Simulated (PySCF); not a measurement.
Si(Cl)2(F)(GeH3) (Cl2FGeH3Si), SMILES F[Si](Cl)(Cl)[GeH3]. Atoms are numbered in the order given.

```xyz
8

F      0.8442    -1.8882     0.0000
Si     0.5443    -0.2954     0.0000
Cl     1.4426     0.4928    -1.6814
Cl     1.4426     0.4928     1.6814
Ge    -1.7940     0.1168     0.0000
H     -2.4222    -0.5021    -1.2612
H     -2.4222    -0.5021     1.2612
H     -2.0145     1.6394     0.0000
```

Geometry optimised at B3LYP-D3(BJ)/def2-SVP. The structure was generated by enumeration, and PubChem lists no compound with its InChIKey, so it may never have been made.

All values below come from B3LYP/def2-TZVP in PySCF.

ESP charges are fitted to the potential on shells at 1.4 to 2.0 van der Waals radii. Atomic charges (e):

```json
[
 {"atom": "F1", "IAO": "-0.53", "meta-Löwdin": "-0.49", "Löwdin": "0.00", "Mulliken": "-0.30", "ESP fit": "-0.16"},
 {"atom": "Si2", "IAO": "1.12", "meta-Löwdin": "1.03", "Löwdin": "-0.61", "Mulliken": "0.68", "ESP fit": "0.23"},
 {"atom": "Cl3", "IAO": "-0.30", "meta-Löwdin": "-0.27", "Löwdin": "0.25", "Mulliken": "-0.21", "ESP fit": "-0.07"},
 {"atom": "Cl4", "IAO": "-0.30", "meta-Löwdin": "-0.27", "Löwdin": "0.25", "Mulliken": "-0.21", "ESP fit": "-0.07"},
 {"atom": "Ge5", "IAO": "0.19", "meta-Löwdin": "0.12", "Löwdin": "0.26", "Mulliken": "0.00", "ESP fit": "0.09"},
 {"atom": "H6", "IAO": "-0.06", "meta-Löwdin": "-0.04", "Löwdin": "-0.05", "Mulliken": "0.01", "ESP fit": "0.00"},
 {"atom": "H7", "IAO": "-0.06", "meta-Löwdin": "-0.04", "Löwdin": "-0.05", "Mulliken": "0.01", "ESP fit": "0.00"},
 {"atom": "H8", "IAO": "-0.06", "meta-Löwdin": "-0.04", "Löwdin": "-0.05", "Mulliken": "0.01", "ESP fit": "-0.02"}
]
```
